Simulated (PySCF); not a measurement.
**Static response to an electric field**

Cu(SMe2)(CF3), C3H6CuF3S (singlet state).
Cartesian coordinates in Å at the PBE0-D3(BJ)/def2-SVP level; atoms count from 1:
```
atom  x, y, z in Å
Cu1    0.7046    0.3329   -0.9815
S2     0.6026    0.2680    1.2601
C3     0.2203   -1.4675    1.5941
C4    -0.9964    1.0443    1.5908
H5    -0.6151   -1.8160    0.9718
H6    -0.0118   -1.5943    2.6608
H7     1.1219   -2.0446    1.3493
H8    -1.7870    0.6045    0.9678
H9    -1.2435    0.9410    2.6568
H10   -0.8910    2.1095    1.3451
C11    0.7189    0.3816   -2.9293
F12   -0.3530   -0.2295   -3.5042
F13    1.7990   -0.2162   -3.4975
F14    0.7114    1.6424   -3.4409
```

Level: wB97X-D/def2-SVPD (PySCF), static field, nuclei fixed, core orbitals frozen in the response. The polarisability tensor in these axes (au):

```
x   75.59 -3.46 -6.08
y   -3.46 81.15 -3.26
z   -6.08 -3.26 93.45
```

Q: What are the eigenvalues, a third of the trace, and Δα (Δα² = ½Σ(αi − αj)² over the three pairs)?

A: Principal values 71.74, 82.80 and 95.64 au; mean 83.40 au = 12.36 Å³ = 13.75 × 10⁻⁴⁰ C²·m²/J; Δα = 20.72 au (25 % of the mean).

Q: What is the dipole moment, and where does it point?

A: (-2.12, -1.18, 9.01) D, 9.33 D in size, pointing from the negative to the positive side. Measured along this direction, the outermost atoms are F13 and F14 at the negative end and H6 and H9 at the positive end.

Q: Directions of the eigenvectors, and the extent of the frame along each?

A: Largest value along (-0.26, -0.15, 0.95), where the nuclei span 6.55 Å; middle along (-0.45, 0.89, 0.02), 4.61 Å; least along (0.86, 0.42, 0.30), 2.47 Å. The response follows the extents in order.

Q: Estimate the molar refractivity from the static electronic polarisability.

A: Lorentz–Lorenz: R = (4π/3)N_A α = 2.5225 cm³/(mol·Å³) × 12.36 Å³ = 31.2 cm³/mol, in the limit of long wavelengths.

Q: In TDDFT the mean static polarisability is Σ f/ω² over all singlet excitations (ω in hartree). How much of it do the 15 lowest give? Their energies (eV) and oscillator strengths: 4.93, 0.0554; 5.31, 0.0675; 5.56, 0.0178; 5.74, 0.0040; 5.88, 0.0025; 5.89, 0.0116; 6.11, 0.0032; 6.16, 0.0009; 6.24, 0.0225; 6.26, 0.0020; 6.29, 0.0122; 6.33, 0.0003; 6.38, 0.0021; 6.40, 0.0144; 6.46, 0.0002.

A: They add up to 5.36 au, 6.4 % of the 83.40 au; the largest single term is 1.77 au, from the state at 5.31 eV. Terms in order: 1.69, 1.77, 0.43, 0.09, 0.05, 0.25, 0.06, 0.02, 0.43, 0.04, 0.23, 0.01, 0.04, 0.26, 0.00 au. Higher excitations give the rest. The strengths listed sum to 0.217.

Q: Orientational against electronic polarisability at 350 K (dilute gas, rigid molecules)?

A: In Gaussian units μ²/3kT = 600.20 Å³ against 12.36 Å³, a ratio of 48.57; the Debye molar polarisation (4π/3)N_A(α + μ²/3kT) is 1545.2 cm³/mol, leaving out the vibrational part.

Isolated species at its PBE0-D3(BJ)/def2-SVP geometry, gas phase.

The run behind these numbers computed excited states as well. On AMD EPYC, one thread, no GPU, on a shared host, this took 3.2 min (grids of density and orbitals included) and 1.2 GiB of memory at its peak.
